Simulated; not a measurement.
Program: an electronic-structure code. Geometries: PBE0-D4/def2-TZVP. ΔE: electronic, gas phase. CCSD(T)/CBS is the MP2 limit (def2-TZVPP, def2-QZVPP) plus CCSD(T) − MP2 in def2-TZVPP, frozen cores. This one scheme is used for every species. DFT in def2-TZVPP. B3LYP here is the variant with VWN-RPA as its local correlation; programs differ in this. One conformer a species, not always the lowest.

`[CH3][Al]([CH3])[AlH][Cl]` + `N=C=O` → `[CH3][Al]([CH3])[N]=C=O` + `[AlH2][Cl]`  (cleavage of the Al–Al bond)

Q: Is it downhill or uphill in electronic energy at CCSD(T)/CBS, and by how much? (An estimate is asked.)

A: The calculation gave: Downhill: ΔE = -153.5 kJ/mol.

Q: What do these levels give: PBE-D4, ωB97X-V, ωB97M-V, PBE, r2SCAN, PBE0, B3LYP, HF/def2-TZVPP, SCS-MP2/def2-TZVPP, CCSD(T)/def2-TZVPP, MP2/CBS(def2), CCSD/CBS(def2)? (An estimate is asked.)

A: the program gave: PBE-D4 -131.2, ωB97X-V -154.4, ωB97M-V -163.3, PBE -131.2, r2SCAN -154.7, PBE0 -140.2, B3LYP -157.0, HF/def2-TZVPP -176.6, SCS-MP2/def2-TZVPP -164.8, CCSD(T)/def2-TZVPP -153.0, MP2/CBS(def2) -165.8, CCSD/CBS(def2) -156.8 kJ/mol.

Largest T1 diagnostic among the species: 0.018.

From PBE to PBE0 (25 % exact exchange), in def2-TZVPP and without D4, ΔE moves by −9.0 kJ/mol. In def2-TZVPP, CCSD(T) changes the Hartree–Fock value by +23.5 kJ/mol (the triples alone add +3.3 kJ/mol) and MP2 changes it by +11.2 kJ/mol.

Wall times of runs on species here (4 to 12 atoms): PBE-D4/def2-TZVPP single point (4 runs), 0.5 to 5.5 s each; wB97X-V/def2-TZVPP single point (4 runs), 1.4 to 18 s each; PBE0-D4/def2-TZVP relaxation (4 runs), 1.8 s to 2.4 min each; CCSD(T)/def2-TZVPP single point (4 runs), 0.85 s to 5.3 min each. They ran on 2 to 4 threads of Arm Neoverse N1 or Arm Neoverse V1 (where recorded). Some hosts were shared with other jobs. The program was a development build.
